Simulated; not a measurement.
Results of a calculation; reference values are marked as such.
K, 19 electrons, occupied as [Ar] 4s1 (the NIST ground configuration).

Level of theory: scalar-relativistic Kohn-Sham, r2SCAN, spin-unpolarised, spherical densities, finite nucleus; meta-GGA in the generalised Kohn-Sham scheme; Fermi nuclear charge, rms radius 3.4349 fm (a radial shooting solver on a logarithmic mesh with Libxc functionals).

Energy parts (Ry):
| part | energy |
|---|---|
| total | -1204.53641 |
| kinetic | 1211.80750 |
| electron-nucleus | -2865.89617 |
| Hartree | 516.63134 |
| exchange-correlation | -67.07909 |

Orbitals (lengths in bohr, moments of r in powers of bohr; r(max) is where P^2 peaks):
| orbital | occ. | eigenvalue (Ry) | <r^2> | r(max) |
|---|---|---|---|---|
| 1s | 2 | -260.1230 | 0.008842 | 0.05303 |
| 2s | 2 | -26.43767 | 0.1769 | 0.3176 |
| 2p | 6 | -20.88266 | 0.1519 | 0.2628 |
| 3s | 2 | -2.71580 | 1.869 | 1.077 |
| 3p | 6 | -1.44280 | 2.433 | 1.157 |
| 4s | 1 | -0.16831 | 31.09 | 4.356 |
| 4p | 0 | -0.05262 | 50.65 | 5.662 |

The highest occupied level is 4s at -2.290 eV. Summed over all electrons, <r^2> = 50.71 bohr^2, which gives a Langevin (diamagnetic) susceptibility term of -40.2 x 10^-6 cm^3/mol. The density falls to 0.001 e/bohr^3 at r = 4.36 bohr. The electron density at the nucleus is 5206 e/bohr^3 (large components only).

Run time: the run behind this took 0.14 s of wall time on one thread (processor not recorded).
